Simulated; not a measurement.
Reactions of FH3OSi2, SMILES `F[Si]O[SiH3]`.

Calculated with an electronic-structure code (gas phase, PBE0-D4/def2-TZVP geometries, no zero-point term in ΔE). CCSD(T)/CBS is the MP2 limit (def2-TZVPP, def2-QZVPP) plus CCSD(T) − MP2 in def2-TZVPP, frozen cores. This one scheme is used for every species. Elements past krypton have def2 core potentials. For Br, In outer-core shells are correlated without core-valence functions, which leaves a few kJ/mol of doubt a bond. Scalar relativity is left out up to krypton. One conformer a species, not always the lowest.

Problem. Order these by ΔE at CCSD(T)/CBS, lowest first. (An estimate is asked.)
A. `F[Si]O[SiH3]` + `CO[SiH2]CS` → `[SiH3]O[Si]S` + `CO[SiH2]CF`
B. `F[Si]O[SiH3]` + `C=C(Cl)Br` → `[SiH3]O[Si]Br` + `C=C(F)Cl`
C. `F[Si]O[SiH3]` + `OC1[SiH2]S1` → `O[Si]F` + `[SiH3]OC1[SiH2]S1`
D. `F[Si]O[SiH3]` + `C=O` → `F[SiH]` + `O=CO[SiH3]`
E. `F[Si]O[SiH3]` + `CBCO` → `C[Si]F` + `OCBO[SiH3]`
F. `F[Si]O[SiH3]` + `C[O][In]([OH])[O]C(C)C` → `CC(C)O[Si]F` + `C[O][In]([OH])[O][SiH3]`
G. `F[Si]O[SiH3]` + `CSC#[C][AlH2]` → `CS[Si]O[SiH3]` + `FC#[C][AlH2]`

Solution. F (-0.04 eV), C (+0.18 eV), E (+0.48 eV), B (+0.62 eV), A (+1.59 eV), D (+1.69 eV), G (+2.10 eV).

Largest T1 diagnostic: 0.016, for `C[O][In]([OH])[O][SiH3]`.

Wall-clock times of runs on species here: PBE0-D4/def2-TZVP vibrational analysis (15 runs), 3.7 s to 3.5 min each. They ran on 2 to 4 threads of various AMD EPYC, Arm Neoverse and Intel Xeon processors (where recorded). Some shared hosts; development build.
